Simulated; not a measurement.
Isolated molecules relaxed with PBE0-D4/def2-TZVP; ΔE leaves out vibrations. CCSD(T)/CBS adds triple-zeta CCSD(T) − MP2 to the extrapolated MP2 energy (def2 sets, frozen cores). This one scheme is used for every species. DFT in def2-TZVPP. B3LYP here is the variant with VWN-RPA as its local correlation; programs differ in this. Each species was taken in one conformer, which may not be the lowest.

`C[SiH2]B(F)F` + `PS` → `C[SiH2]SP` + `FBF`  (cleavage of the Si–B bond)

| level | ΔE (kJ/mol) | difference from CCSD(T)/CBS |
| --- | --- | --- |
| r2SCAN-D4 | -86.7 | 4.4 |
| PBE0-D4 | -85.4 | 5.7 |
| B3LYP-D4 | -87.1 | 4.0 |
| ωB97X-V | -83.2 | 7.9 |
| B2PLYP | -86.9 | 4.2 |
| PBE | -75.2 | 15.9 |
| SCS-MP2/def2-TZVPP | -95.1 | -4.0 |
| CCSD(T)/def2-TZVPP | -87.4 | 3.7 |
| HF/def2-QZVPP | -88.8 | 2.3 |
| HF/CBS(def2) | -88.8 | 2.3 |
| CCSD(T)/CBS | -91.1 | 0 |

Largest T1 diagnostic among the species: 0.013.

From PBE to PBE0 (25 % exact exchange), in def2-TZVPP and without D4, ΔE moves by −5.4 kJ/mol. The D4 term adds −8.9 kJ/mol with B3LYP and −4.8 kJ/mol with PBE0; it sums over pairs of atoms, weighted by their polarisabilities, and B3LYP, whose exchange is more repulsive, gets the larger term.

CCSD(T)/CBS has its own doubt, a few kJ/mol and more with outer-core shells, so smaller differences from it don't rank the levels.

Wall-clock times of runs on species here (4 to 11 atoms): PBE0-D4/def2-TZVPP single point (4 runs), 0.6 to 3 s each on 2 to 4 threads; CCSD(T)/def2-QZVPP single point (2 runs), 46 to 47 s each on 2 threads. They ran on Arm Neoverse V1 or Arm Neoverse V2 (where recorded). Some hosts were shared with other jobs. The program was a development build.
